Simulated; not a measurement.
Consider the cleavage of the Si–B bond: `CB(C)[SiH2]N` + H₂S → `N[SiH2]S` + `CBC`.

Calculated with an electronic-structure code (gas phase, PBE0-D4/def2-TZVP geometries, no zero-point term in ΔE). CCSD(T)/CBS adds triple-zeta CCSD(T) − MP2 to the extrapolated MP2 energy (def2 sets, frozen cores). This one scheme is used for every species. Functionals use def2-TZVPP. Each species was taken in one conformer, which may not be the lowest.

| level | ΔE (kJ/mol) |
| --- | --- |
| r2SCAN0-D4 | -96.1 |
| PBE | -88.0 |

(1) What does CCSD(T)/CBS give? (Best estimate.)

(2) What do rigid-rotor, harmonic-oscillator terms from PBE0-D4/def2-TZVP frequencies (298.15 K, 1 bar) make of the CCSD(T)/CBS value? (Best estimate.)

Largest T1 diagnostic among the species: 0.011.

Answers

(1) The calculation gave: -93.5 kJ/mol. The listed levels differ from it by -2.6, 5.5 kJ/mol.

(2) Computed: ΔZPE = +7.2 kJ/mol, ΔH = -89.4 kJ/mol, ΔS = -2 J/(mol·K), ΔG = -89.0 kJ/mol. Modes under 50 cm⁻¹ make the entropy rough.

At CCSD(T), def2-SVP lies +13.0 kJ/mol from the extrapolated value and def2-TZVPP +4.1 kJ/mol. Leaving LDA and LC-ωPBE aside and taking each functional with its dispersion term where it has one, the values, not all of them listed here, spread over 12.8 kJ/mol, from B2PLYP to revPBE-D4. LDA lies +3.5 kJ/mol from PBE without D4. The D4 term adds +4.4 kJ/mol with B3LYP and +3.0 kJ/mol with PBE0; it sums over pairs of atoms, weighted by their polarisabilities, and B3LYP, whose exchange is more repulsive, gets the larger term.

B3LYP here is the variant with VWN-RPA as its local correlation; programs differ in this.

CCSD(T)/CBS has its own doubt, a few kJ/mol and more with outer-core shells, so smaller differences from it don't rank the levels.

Wall-clock times of runs on species here (3 to 15 atoms): CCSD(T)/def2-SVP single point (4 runs), 0.15 to 7.5 s each; PBE-D4/def2-TZVPP single point (4 runs), 0.2 to 2.8 s each; LC-wPBE/def2-TZVPP single point (2 runs), 2.4 to 3.2 s each; r2SCAN0-D4/def2-TZVPP single point (4 runs), 0.55 to 5.5 s each; CCSD(T)/def2-TZVPP single point (4 runs), 0.3 s to 7.3 min each; PBE0-D4/def2-TZVP vibrational analysis (4 runs), 2.9 s to 3.1 min each. They ran on 2 to 4 threads of Arm Neoverse V1 (where recorded). Some hosts were shared, and the program was a development build.
